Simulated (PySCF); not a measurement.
Several molecules and their computed UV-vis stick spectra, shuffled. Computed with TDDFT B3LYP/def2-SVPD, vertical, gas phase, core orbitals frozen in the response (PySCF 2.14.0, density-fitted response routines). Geometries: GFN2-xTB; one conformer of each isolated species. Triplets are in the Tamm–Dancoff approximation.

A. `C1O/C(CO1)=C/CF`
B. `C=CC[Si@@H](F)[SiH2]P`
C. `C#CCC(F)(F)F`

Lowest singlet levels (six at most, fewer where fewer were computed) with oscillator strengths:

1. 187 nm (f 0.000); 180 nm (f 0.002); 177 nm (f 0.001); 163 nm (f 0.016); 162 nm (f 0.031); 147 nm (f 0.024); T1 5.51 eV
2. 239 nm (f 0.014); 228 nm (f 0.037); 208 nm (f 0.001); 201 nm (f 0.006); 199 nm (f 0.005); 194 nm (f 0.008); T1 4.22 eV
3. 208 nm (f 0.080); 199 nm (f 0.199); 191 nm (f 0.048); 184 nm (f 0.011); 179 nm (f 0.014); 173 nm (f 0.012); T1 4.05 eV

Question: Which spectrum belongs to which structure?

Answer: 1 = C, 2 = B, 3 = A.
- A: S1 at 5.95 eV, HOMO→LUMO+1 (52%), HOMO→LUMO (43%); Löwdin shares by element: HOMO carbon 61% or more, oxygen 22% or more (atoms not listed hold the other 17%); LUMO carbon 60% or more, oxygen 9% or more (atoms not listed hold the other 31%); HOMO -6.56 and LUMO -0.17 eV.
- B: S1 at 5.18 eV, HOMO→LUMO (96%); Löwdin shares by element: HOMO carbon 73%, silicon 7% or more (atoms not listed hold the other 20%); LUMO silicon 45%, phosphorus 9%, hydrogen 7% or more (atoms not listed hold the other 39%); HOMO -7.08 and LUMO -1.10 eV.
- C: S1 at 6.64 eV, HOMO→LUMO (68%), HOMO→LUMO+2 (24%); Löwdin shares by element: HOMO carbon 91% or more, hydrogen 4% or more; LUMO carbon 60% or more, hydrogen 9% or more (atoms not listed hold the other 31%); HOMO -8.20 and LUMO 0.09 eV; point group Cs, 1 of its 6 listed states under f = 0.0005.

Time and hardware: 3 timed runs behind this (TDDFT B3LYP/def2-SVPD; inputs of 10 to 17 atoms) needed 9.1 to 74 s of wall time each, on one thread of Arm Neoverse V2 (where recorded). Some hosts were shared with other jobs, which can slow a run.
